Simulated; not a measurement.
Program: an electronic-structure code.

Input file:

```yaml
crystal:
  periodic: [false, false, false]
  atoms:
    - { symbol: Ga, position_ang: [0.010849, 0.139027, 0.352508] }
    - { symbol: C, position_ang: [0.047097, 0.424601, 2.318151] }
    - { symbol: H, position_ang: [-0.885754, 0.12182, 2.794936] }
    - { symbol: H, position_ang: [0.876055, -0.099951, 2.794464] }
    - { symbol: H, position_ang: [0.181865, 1.492213, 2.519569] }
    - { symbol: H, position_ang: [1.350081, -0.10044, -0.449991] }
    - { symbol: H, position_ang: [-1.349176, 0.21819, -0.446846] }
    - { symbol: H, position_ang: [-0.358774, -2.697163, 0.200532] }
    - { symbol: H, position_ang: [-0.302543, -2.657395, 0.941177] }
basis:
  gaussian: { orbitals: def2-mTZVP }
hamiltonian:
  xc: b3lyp
neb:
  order_check: false
  images: 7
  f_tol: 0.03
  max_iterations: 8
  optimiser: fire
  climbing: true
  final_atoms:
    - { symbol: Ga, position_ang: [-0.10538314, -0.63311, -0.66338681] }
    - { symbol: C, position_ang: [-0.0023882, -0.12317383, 2.74108111] }
    - { symbol: H, position_ang: [-0.94223126, 0.11526262, 3.23569503] }
    - { symbol: H, position_ang: [0.79497272, -0.19716364, 3.47886438] }
    - { symbol: H, position_ang: [0.24224774, 0.67070444, 2.03378828] }
    - { symbol: H, position_ang: [1.31647608, 0.01934295, -0.83232358] }
    - { symbol: H, position_ang: [-1.39668257, 0.26193268, -0.74731045] }
    - { symbol: H, position_ang: [-0.23729315, -2.18770295, -0.45670115] }
  initial_path: idpp
```

Run as:

```bash
$ dft run input.yaml --threads 1 --pin off --max-ram 2048MiB --backend cpu --events-out ev --progress --plain --runs-dir out
```

Task: Does this input run?

Result: The program refused the input.

```
Error: invalid value for `neb.final_atoms`: lists 8 atoms but crystal.atoms has 9 — the final endpoint must contain the same atoms in the same order
```

Timing: the B3LYP/def2-mTZVP path search behind this (9 atoms in its input) lasted 0.02 s of wall time on one thread of Arm Neoverse V1. The host was shared, and the program was a development build.
